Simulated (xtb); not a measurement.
xtb input:

```bash
xtb mol.xyz --gfnff --opt tight --chrg 1 --uhf 0
```
mol.xyz:
```
2

Sn    -0.00000000    -0.00000000    -0.28788838
F      0.00000000     0.00000000     1.59937991
```

What final total energy does it print?

1.33751 Eh (GFN-FF).
